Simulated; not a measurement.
Gas-phase electronic energies from the program, PBE0-D4/def2-TZVP geometries. CBS: MP2 limit from def2 TZ/QZ plus the TZ coupled-cluster correction, frozen cores. This one scheme is used for every species. DFT in def2-TZVPP. B3LYP here is the variant with VWN-RPA as its local correlation; programs differ in this. Each species was taken in one conformer, which may not be the lowest.

`C=C[SiH2][SiH](F)F` + H₂O → `C=C[SiH2]O` + `F[SiH2]F`  (formal hydrolysis of the Si–Si bond)

```tsv
level	ΔE (kJ/mol)	difference from CCSD(T)/CBS
r2SCAN-D4	-97.9	2.4
PBE0-D4	-84.5	15.8
B3LYP-D4	-98.3	2.0
ωB97X-V	-100.2	0.1
B3LYP	-104.7	-4.4
MP2/def2-TZVPP	-111.3	-11.0
CCSD(T)/def2-TZVPP	-103.8	-3.5
MP2/def2-QZVPP	-109.6	-9.3
HF/CBS(def2)	-129.6	-29.3
MP2/CBS(def2)	-107.8	-7.5
CCSD(T)/CBS	-100.3	0
```

Largest T1 diagnostic among the species: 0.013.

The D4 term adds +6.4 kJ/mol with B3LYP and +3.9 kJ/mol with PBE0; it sums over pairs of atoms, weighted by their polarisabilities, and B3LYP, whose exchange is more repulsive, gets the larger term. In def2-TZVPP, CCSD(T) changes the Hartree–Fock value by +24.6 kJ/mol (the triples alone add +3.4 kJ/mol) and MP2 changes it by +17.2 kJ/mol.

CCSD(T)/CBS has its own doubt, a few kJ/mol and more with outer-core shells, so smaller differences from it don't rank the levels.

Wall-clock times of runs on species here: MP2/def2-QZVPP single point (2 runs), 5.5 to 40 s each. They ran on 2 threads of AMD EPYC 7R13 (where recorded), plus one NVIDIA H100 GPU for one of the runs. Some shared hosts and GPUs; development build.
